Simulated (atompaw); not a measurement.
**PBE PAW (atompaw) dataset for Cu, non-relativistic all-electron reference.**

atompaw 4.2.0.5 input, output lines left out:

```
Cu 29
GGA-PBE loggrid 1500 logderivrange -3 5 201
4 4 3 0 0 0
4 0 0
4 1 0
0 0 0
c
c
c
v
c
c
v
v
2
2.75 2.65 1.80 1.70
y
2.65
n
y
0.8
n
y
0.4
n
bloechl sinc
bessel
```

All-electron outer shells of the reference configuration (PBE, non-relativistic, ld1.x):

| shell | level (eV) | outermost node (bohr) | outermost maximum (bohr) |
| --- | --- | --- | --- |
| 3p | -79.67 | 0.26 | 0.63 |
| 3d | -13.75 | – | 0.60 |
| 4s | -11.59 | 0.90 | 2.16 |
| 4p | -6.47 | 0.97 | 2.84 |

Calculated quality:

| Item | Value |
| --- | --- |
| Cutoffs needed | 25 Ry and 35 Ry (the cutoffs (Ry, on a coarse ladder) from which the occupation-weighted sum of valence levels, in a spherical-Bessel basis at the reference potential, stays within 10 and 1 mRy of its value at 400 Ry) |
| Ghost test | no extra level below or beside the all-electron valence levels (s, p, d, f tested) (spherical-Bessel basis up to 400 Ry, 20 bohr box) |
| Lowest eigenvalue of the overlap operator | 0.04 (p channel) |
| Overlap eigenvalues printed by atompaw (projector basis) | 0.0231, 0.25, 1.42, 2.76, 2.8, 30.5 |
| Share of each valence orbital outside the PAW sphere | 4s 40 %, 4p 67 %, 3d 2 % |

Generation and tests took about 0.4 s on one core of a shared server CPU.
